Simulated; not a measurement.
# Al19As19H44 rod of 8 cages (charge 0, multiplicity 1)

The numbers are results of PBE-D3(BJ)/def2-SVP, not measurements.

```json
{
 "HOMO": "-4.79 eV",
 "dipole_moment": "51.21 D",
 "LUMO": "-3.55 eV",
 "HOMO–LUMO gap": "1.24 eV",
 "vertical ionisation energy (Delta-SCF)": "6.24 eV",
 "vertical electron affinity (Delta-SCF)": "2.25 eV",
 "total_energy": "-47099.8373 Ha"
}
```

Bonds (Å): Al1–As2 2.490, Al1–As3 2.428, Al1–As4 2.568, Al1–H39 1.596, As2–Al5 2.567, As2–Al7 2.426, As2–H40 1.532, As3–Al6 2.581, As3–Al8 2.428, As3–Al9 2.496, As4–Al10 2.425, As4–Al11 2.491, As4–H41 1.532, Al5–As12 2.437, Al5–As19 2.481, Al5–H42 1.598, Al6–As12 2.506, Al6–H43 1.606, Al6–H44 1.606, Al7–As13 2.426, Al7–As14 2.537, Al7–As20 2.466, Al8–As13 2.489, Al8–As15 2.568, Al8–H45 1.596, Al9–As16 2.599, Al9–H46 1.605, Al9–H47 1.605, Al10–As14 2.481, Al10–As15 2.426, Al10–As21 2.529, Al11–As16 2.428, Al11–As22 2.570, Al11–H48 1.595, As12–Al17 2.437, As12–Al23 2.551, As13–Al17 2.567, As13–H49 1.532, As14–H50 1.526, As14–H51 1.526, As15–Al18 2.491, As15–H52 1.532, As16–Al18 2.428, As16–Al25 2.488, Al17–As27 2.481, Al17–H53 1.598, Al18–As28 2.569, Al18–H54 1.595, As19–Al24 2.454, As19–Al29 2.566, As19–H55 1.529, As20–Al24 2.573, As20–H56 1.529, As20–H57 1.529, As21–Al26 2.488, As21–H58 1.525, As21–H59 1.525, As22–Al26 2.435, As22–Al30 2.486, As22–H60 1.532, Al23–As31 2.522, Al23–H61 1.607, Al23–H62 1.608, Al24–As27 2.453, Al24–H63 1.598, Al25–As32 2.606, Al25–H64 1.601, Al25–H65 1.601, Al26–As28 2.435, Al26–As35 2.512, As27–Al33 2.566, As27–H66 1.529, As28–Al34 2.486, As28–H67 1.532, Al29–As31 2.501, Al29–H68 1.607, Al29–H69 1.609, Al30–As32 2.457, Al30–As36 2.557, Al30–H70 1.592, As31–Al33 2.501, As31–H71 1.532, As32–Al34 2.457, As32–H72 1.532, Al33–H73 1.607, Al33–H74 1.609, Al34–As38 2.557, Al34–H75 1.592, As35–Al37 2.519, As35–H76 1.524, As35–H77 1.525, As36–Al37 2.494, As36–H78 1.526, As36–H79 1.526, Al37–As38 2.495, Al37–H80 1.590, As38–H81 1.526, As38–H82 1.526. Angles (°): As2–Al1–As3 108.6, As2–Al1–As4 108.6, As2–Al1–H39 112.7, As3–Al1–As4 102.6, As3–Al1–H39 120.0, As4–Al1–H39 103.3, Al1–As2–Al5 110.5, Al1–As2–Al7 112.4, Al1–As2–H40 108.4, Al5–As2–Al7 107.5, Al5–As2–H40 113.9, Al7–As2–H40 104.0, Al1–As3–Al6 104.0, Al1–As3–Al8 118.8, Al1–As3–Al9 110.5, Al6–As3–Al8 104.7, Al6–As3–Al9 107.2, Al8–As3–Al9 110.7, Al1–As4–Al10 109.4, Al1–As4–Al11 108.8, Al1–As4–H41 114.7, Al10–As4–Al11 111.6, Al10–As4–H41 104.3, Al11–As4–H41 108.0, As2–Al5–As12 101.1, As2–Al5–As19 109.2, As2–Al5–H42 103.8, As12–Al5–As19 109.7, As12–Al5–H42 119.4, As19–Al5–H42 112.6, As3–Al6–As12 106.9, As3–Al6–H43 103.3, As3–Al6–H44 103.0, As12–Al6–H43 109.3, As12–Al6–H44 109.0, H43–Al6–H44 123.8, As2–Al7–As13 111.9, As2–Al7–As14 106.7, As2–Al7–As20 110.9, As13–Al7–As14 106.6, As13–Al7–As20 110.8, As14–Al7–As20 109.7, As3–Al8–As13 108.5, As3–Al8–As15 102.6, As3–Al8–H45 120.0, As13–Al8–As15 108.6, As13–Al8–H45 112.7, As15–Al8–H45 103.4, As3–Al9–As16 106.9, As3–Al9–H46 110.2, As3–Al9–H47 110.1, As16–Al9–H46 101.7, As16–Al9–H47 101.7, H46–Al9–H47 124.2, As4–Al10–As14 109.4, As4–Al10–As15 112.1, As4–Al10–As21 107.7, As14–Al10–As15 109.5, As14–Al10–As21 110.4, As15–Al10–As21 107.7, As4–Al11–As16 108.0, As4–Al11–As22 108.2, As4–Al11–H48 113.0, As16–Al11–As22 103.1, As16–Al11–H48 120.1, As22–Al11–H48 103.3, Al5–As12–Al6 112.2, Al5–As12–Al17 116.6, Al5–As12–Al23 104.3, Al6–As12–Al17 112.8, Al6–As12–Al23 105.0, Al17–As12–Al23 104.3, Al7–As13–Al8 112.5, Al7–As13–Al17 107.5, Al7–As13–H49 104.1, Al8–As13–Al17 110.4, Al8–As13–H49 108.4, Al17–As13–H49 113.9, Al7–As14–Al10 111.2, Al7–As14–H50 114.5, Al7–As14–H51 114.5, Al10–As14–H50 108.7, Al10–As14–H51 108.7, H50–As14–H51 98.4, Al8–As15–Al10 109.3, Al8–As15–Al18 108.9, Al8–As15–H52 114.7, Al10–As15–Al18 111.6, Al10–As15–H52 104.3, Al18–As15–H52 108.0, Al9–As16–Al11 104.8, Al9–As16–Al18 105.1, Al9–As16–Al25 103.0, Al11–As16–Al18 118.9, Al11–As16–Al25 111.7, Al18–As16–Al25 111.6, As12–Al17–As13 101.1, As12–Al17–As27 109.6, As12–Al17–H53 119.4, As13–Al17–As27 109.1, As13–Al17–H53 103.8, As27–Al17–H53 112.6, As15–Al18–As16 108.0, As15–Al18–As28 108.2, As15–Al18–H54 112.9, As16–Al18–As28 103.1, As16–Al18–H54 120.1, As28–Al18–H54 103.4, Al5–As19–Al24 118.6, Al5–As19–Al29 109.8, Al5–As19–H55 106.9, Al24–As19–Al29 107.5, Al24–As19–H55 105.0, Al29–As19–H55 108.7, Al7–As20–Al24 115.2, Al7–As20–H56 106.0, Al7–As20–H57 106.0, Al24–As20–H56 115.2, Al24–As20–H57 115.2, H56–As20–H57 97.4, Al10–As21–Al26 111.7, Al10–As21–H58 114.0, Al10–As21–H59 114.0, Al26–As21–H58 108.9, Al26–As21–H59 108.9, H58–As21–H59 98.6, Al11–As22–Al26 111.4, Al11–As22–Al30 108.6, Al11–As22–H60 115.0, Al26–As22–Al30 110.9, Al26–As22–H60 104.3, Al30–As22–H60 106.5, As12–Al23–As31 102.0, As12–Al23–H61 106.4, As12–Al23–H62 106.4, As31–Al23–H61 109.1, As31–Al23–H62 109.2, H61–Al23–H62 121.8, As19–Al24–As20 102.3, As19–Al24–As27 104.5, As19–Al24–H63 120.3, As20–Al24–As27 102.4, As20–Al24–H63 104.0, As27–Al24–H63 120.3, As16–Al25–As32 99.9, As16–Al25–H64 111.4, As16–Al25–H65 111.5, As32–Al25–H64 101.8, As32–Al25–H65 101.9, H64–Al25–H65 125.7, As21–Al26–As22 108.1, As21–Al26–As28 108.1, As21–Al26–As35 110.2, As22–Al26–As28 110.6, As22–Al26–As35 109.9, As28–Al26–As35 109.9, Al17–As27–Al24 118.6, Al17–As27–Al33 109.8, Al17–As27–H66 106.9, Al24–As27–Al33 107.5, Al24–As27–H66 105.0, Al33–As27–H66 108.7, Al18–As28–Al26 111.4, Al18–As28–Al34 108.6, Al18–As28–H67 115.0, Al26–As28–Al34 110.9, Al26–As28–H67 104.3, Al34–As28–H67 106.5, As19–Al29–As31 95.6, As19–Al29–H68 105.7, As19–Al29–H69 105.4, As31–Al29–H68 112.8, As31–Al29–H69 112.4, H68–Al29–H69 121.1, As22–Al30–As32 104.0, As22–Al30–As36 104.4, As22–Al30–H70 115.4, As32–Al30–As36 107.3, As32–Al30–H70 119.5, As36–Al30–H70 105.0, Al23–As31–Al29 117.3, Al23–As31–Al33 117.2, Al23–As31–H71 102.2, Al29–As31–Al33 114.0, Al29–As31–H71 101.0, Al33–As31–H71 101.0, Al25–As32–Al30 111.0, Al25–As32–Al34 110.8, Al25–As32–H72 111.4, Al30–As32–Al34 116.9, Al30–As32–H72 103.1, Al34–As32–H72 103.1, As27–Al33–As31 95.5, As27–Al33–H73 105.7, As27–Al33–H74 105.4, As31–Al33–H73 112.8, As31–Al33–H74 112.4, H73–Al33–H74 121.1, As28–Al34–As32 104.1, As28–Al34–As38 104.4, As28–Al34–H75 115.5, As32–Al34–As38 107.3, As32–Al34–H75 119.5, As38–Al34–H75 105.0, Al26–As35–Al37 117.7, Al26–As35–H76 110.9, Al26–As35–H77 110.9, Al37–As35–H76 108.7, Al37–As35–H77 108.7, H76–As35–H77 98.1, Al30–As36–Al37 124.1, Al30–As36–H78 111.6, Al30–As36–H79 109.9, Al37–As36–H78 106.1, Al37–As36–H79 104.4, H78–As36–H79 97.2, As35–Al37–As36 99.3, As35–Al37–As38 99.2, As35–Al37–H80 115.2, As36–Al37–As38 99.4, As36–Al37–H80 119.9, As38–Al37–H80 119.8, Al34–As38–Al37 124.1, Al34–As38–H81 111.7, Al34–As38–H82 109.8, Al37–As38–H81 106.1, Al37–As38–H82 104.3, H81–As38–H82 97.3.
